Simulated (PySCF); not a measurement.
## Dipole response of Es⁵⁷⁺ (einsteinium, charge +57)

[Kr] 4d6, high-spin 5D determinant. Calculation: PySCF 2.14, in an uncontracted even-tempered set (18 s from 8.6 bohr⁻², ratio 2.5; 14 p from 11 bohr⁻², ratio 2.5; 8 d from 11 bohr⁻², ratio 2.5; 4 f from 49 bohr⁻², ratio 2.7; 3 g from 74 bohr⁻², ratio 2.7); the spin-free X2C one-electron Hamiltonian (Gaussian nucleus). Coupled (time-dependent) response in atomic units; α is the mean over directions.

| method | mean α (bohr³) | α xx, yy, zz | C₆ (like pair) | S(−4) |
| --- | --- | --- | --- | --- |
| UHF | 0.007441 | 0.007013, 0.007013, 0.008298 | 0.001177 | 1.664e-05 |

S(−4) is the Cauchy moment in α(ω) = α(0) + S(−4) ω² + …

Spin-orbit coupling is absent.

α(iu) at UHF:

| u (hartree) | α(iu) (bohr³) |
| --- | --- |
| 0 | 0.007441 |
| 3.00 | 0.007296 |
| 6.00 | 0.006903 |
| 12.0 | 0.005782 |
| 18.0 | 0.004709 |
| 24.0 | 0.003873 |
| 30.0 | 0.003251 |
| 45.0 | 0.002282 |
| 60.0 | 0.001743 |
| 90.0 | 0.001171 |
| 150 | 0.0006829 |

A single London oscillator, α(iu) = α/(1 + u²/ω²), gives C₆ = (3/4) ω α². Matching the computed C₆ needs ω = 4 × 0.001177 / (3 × 0.007441²) = 28.3 hartree.

For an ion, C₆ is the dispersion term alone; charge-induced terms of lower order in 1/R come first.

The components differ because the open shell of this determinant is not spherical; for a pure term their mean is the scalar polarisability.

Spin-orbit coupling is strong in this species (close to jj coupling), so the high-spin LS determinant is a model state, not a physical level.
